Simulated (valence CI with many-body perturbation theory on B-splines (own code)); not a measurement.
## E1 transitions of Cm¹⁴⁺

Computed by relativistic CI+MBPT: four valence electrons over a frozen Dirac-Fock core [Xe] 4f14 5d10, a basis of 7 s, 7 p, 7 d, 7 f, 4 g, 2 h functions for each j, with the one-electron correlation potential Σ1, the two-electron term Σ2, the three-electron term Σ3, Breit, model QED; selected CI, second order for the rest, scaled by the run's own slope (own B-spline code, finite nucleus).

No measured spectrum was set against this ion. As an estimate, terms of the open shell hold to a few per cent of their energy, and close levels can change places; configurations with another count of f electrons can be misplaced by thousands of cm⁻¹. Among the levels kept, up to 290 cm⁻¹ of a level comes from second order outside the variational space, and about a tenth of that is noise between levels of different J, which matters for small intervals.

Lines 101 to 150 of 557 in falling wavelength, among levels below 490310 cm⁻¹, chosen from the strongest by gf and those to the six lowest levels. Wavelengths and rates use the calculated energies, so an error of 3000 cm⁻¹ moves a line at 491.9 Å by 1.5 % and its rate by three times that or more. Electric multipoles are in the length gauge, E1 and E2 with the static RPA response of the core. Weak lines are less certain than strong ones. Lines between different terms over intervals too small for the method are left out, as are lines whose strength nearly cancels. Where a level lies close to another of its J and parity, the split of strength between their lines is uncertain. The highest levels of a list are the least certain.

Levels are named by their leading jj configuration (3d3/2^4 stands for four electrons in 3d with j = 3/2), which in mixed levels can hold well under half, so a name can repeat and another be missing. Letters in brackets count levels of one name in rising energy.

```tsv
λ vac (Å)	Upper	Lower	A (s⁻¹)	S (a.u.)
491.9	(5f5/2 6s 6p1/2 6p3/2) J=3 [b]	(5f7/2 6s^2 6p3/2) J=2	7.32e+07	3.01e-02
491.6	(5f7/2^2 6s 6p1/2) J=7	(5f5/2 5f7/2 6s^2) J=6	1.64e+09	1.44e+00
491.2	(5f5/2 5f7/2^2 6s) J=4 [d]	(5f5/2 6s^2 6p3/2) J=4	1.00e+08	5.28e-02
490.9	(5f5/2 5f7/2 6s 6p1/2) J=4 [c]	(5f5/2 5f7/2 6s^2) J=4	8.87e+08	4.66e-01
490.8	(5f5/2 5f7/2^2 6s) J=3 [f]	(5f7/2 6s^2 6p3/2) J=3	2.07e+08	8.45e-02
490.1	(6s 6p1/2^2 6p3/2) J=2	(6s^2 6p1/2 6p3/2) J=2	1.03e+09	2.99e-01
489.5	(5f7/2^2 6s 6p1/2) J=3 [b]	(5f7/2^2 6s^2) J=2	1.69e+09	6.83e-01
489.4	(5f5/2^2 6s 6p1/2) J=3 [b]	(5f5/2^2 6s^2) J=2	1.07e+09	4.33e-01
488.8	(5f5/2 5f7/2 6s 6p1/2) J=4 [c]	(5f5/2 5f7/2 6s^2) J=3	5.60e+08	2.90e-01
488.5	(5f5/2 5f7/2 6s 6p1/2) J=4 [a]	(5f5/2^2 6s^2) J=4	6.75e+08	3.50e-01
488.4	(5f5/2 5f7/2 6s 6p1/2) J=6 [b]	(5f5/2 5f7/2 6s^2) J=5	7.39e+08	5.52e-01
487.0	(5f7/2 6s 6p1/2 6p3/2) J=6 [b]	(5f7/2 6s^2 6p3/2) J=5	4.46e+08	3.30e-01
486.9	(5f5/2 5f7/2 6s 6p1/2) J=5 [a]	(5f5/2^2 6s^2) J=4	6.07e+08	3.80e-01
486.6	(5f5/2 5f7/2 6s 6p1/2) J=6 [c]	(5f7/2^2 6s^2) J=6	4.49e+08	3.32e-01
486.5	(5f5/2 5f7/2 6s 6p1/2) J=3 [b]	(5f5/2 5f7/2 6s^2) J=4	3.34e+08	1.33e-01
485.6	(5f7/2^2 6s 6p1/2) J=5 [b]	(5f5/2 5f7/2 6s^2) J=6	1.47e+09	9.14e-01
485.4	(5f7/2^2 6s 6p1/2) J=5 [a]	(5f7/2^2 6s^2) J=4	1.72e+09	1.07e+00
485.4	(5f5/2 6s 6p1/2 6p3/2) J=3 [c]	(5f7/2 6s^2 6p3/2) J=2	1.90e+08	7.53e-02
484.7	(5f5/2 5f7/2 6s 6p1/2) J=5 [b]	(5f5/2 5f7/2 6s^2) J=5	8.51e+08	5.26e-01
484.6	(5f5/2 6s 6p1/2 6p3/2) J=2 [c]	(5f5/2 6s^2 6p3/2) J=2	5.22e+08	1.47e-01
484.5	(5f5/2 5f7/2 6s 6p1/2) J=3 [b]	(5f5/2 5f7/2 6s^2) J=3	1.17e+09	4.59e-01
484.5	(5f5/2 5f7/2 6s 6p1/2) J=1 [b]	(5f5/2 5f7/2 6s^2) J=2	1.95e+09	3.28e-01
484.1	(5f5/2 5f7/2 6s 6p1/2) J=4 [b]	(5f5/2 5f7/2 6s^2) J=5	1.86e+08	9.38e-02
483.6	(5f5/2^2 6s 6p1/2) J=4 [b]	(5f5/2^2 6s^2) J=4	7.33e+08	3.68e-01
483.6	(5f5/2 5f7/2 6s 6p1/2) J=3 [d]	(5f5/2 5f7/2 6s^2) J=2	1.23e+09	4.81e-01
483.1	(5f7/2 6s 6p1/2 6p3/2) J=2 [c]	(5f7/2 6s^2 6p3/2) J=2	2.66e+08	7.40e-02
483.0	(5f5/2 5f7/2^2 6s) J=5 [e]	(5f5/2 6s^2 6p3/2) J=4	9.29e+07	5.68e-02
482.9	(5f7/2 6s 6p1/2 6p3/2) J=3 [b]	(5f7/2 6s^2 6p3/2) J=4	1.33e+08	5.18e-02
482.4	(5f5/2 5f7/2^2 6s) J=3 [b]	(5f5/2 6s^2 6p3/2) J=3	2.30e+08	8.92e-02
482.2	(5f5/2 5f7/2^2 6s) J=4 [f]	(5f7/2 6s^2 6p3/2) J=4	5.97e+07	2.97e-02
482.2	(5f5/2 6s 6p1/2^2) J=3	(5f5/2 6s^2 6p1/2) J=2	1.55e+09	6.00e-01
482.1	(5f5/2 6s 6p1/2 6p3/2) J=1 [b]	(5f5/2 6s^2 6p3/2) J=2	2.35e+08	3.89e-02
481.1	(5f7/2^3 6s) J=5	(5f7/2 6s^2 6p3/2) J=4	5.18e+07	3.13e-02
481.1	(5f5/2 5f7/2^2 6s) J=2 [b]	(5f5/2 6s^2 6p3/2) J=3	2.41e+08	6.61e-02
480.4	(5f7/2^2 6s 6p1/2) J=2 [b]	(5f5/2 5f7/2 6s^2) J=1	4.01e+08	1.10e-01
478.9	(5f7/2 6s 6p1/2^2) J=4	(5f7/2 6s^2 6p1/2) J=4	1.55e+09	7.54e-01
478.7	(5f5/2 5f7/2 6s 6p1/2) J=4 [d]	(5f5/2 5f7/2 6s^2) J=4	2.26e+08	1.10e-01
477.8	(5f5/2 5f7/2 6s 6p1/2) J=5 [c]	(5f5/2 5f7/2 6s^2) J=5	1.12e+09	6.66e-01
477.7	(5f5/2 5f7/2^2 6s) J=3 [c]	(5f5/2 6s^2 6p3/2) J=3	3.56e+08	1.34e-01
477.0	(5f7/2^2 6s 6p1/2) J=2 [c]	(5f7/2^2 6s^2) J=2	1.35e+09	3.62e-01
476.8	(5f7/2^2 6s 6p1/2) J=6	(5f5/2 5f7/2 6s^2) J=6	2.40e+09	1.67e+00
476.8	(5f5/2 5f7/2 6s 6p1/2) J=4 [d]	(5f5/2 5f7/2 6s^2) J=3	4.17e+08	2.01e-01
476.8	(5f5/2 6s 6p1/2 6p3/2) J=4 [b]	(5f5/2 6s^2 6p3/2) J=3	4.07e+08	1.96e-01
476.3	(5f7/2^2 6s 6p1/2) J=4 [a]	(5f5/2 5f7/2 6s^2) J=4	6.19e+08	2.97e-01
476.1	(5f5/2 5f7/2^2 6s) J=4 [g]	(5f7/2 6s^2 6p3/2) J=4	7.20e+08	3.45e-01
475.3	(5f5/2 5f7/2 6s 6p1/2) J=0	(5f5/2 5f7/2 6s^2) J=1	1.41e+09	7.47e-02
475.3	(5f5/2 5f7/2 6s 6p1/2) J=2 [b]	(5f5/2 5f7/2 6s^2) J=3	9.29e+08	2.46e-01
474.8	(5f5/2 5f7/2 6s 6p1/2) J=3 [c]	(5f5/2 5f7/2 6s^2) J=4	1.01e+09	3.75e-01
474.6	(5f7/2 6s 6p1/2 6p3/2) J=3 [a]	(5f5/2 6s^2 6p3/2) J=3	5.09e+08	1.88e-01
474.3	(5f5/2 5f7/2^2 6s) J=5 [h]	(5f7/2 6s^2 6p3/2) J=4	6.37e+08	3.69e-01
```

Run time: the calculation behind this took 4.7 min on one thread of Intel Xeon at 2.3 GHz. The host was shared with other jobs, which can slow a run.
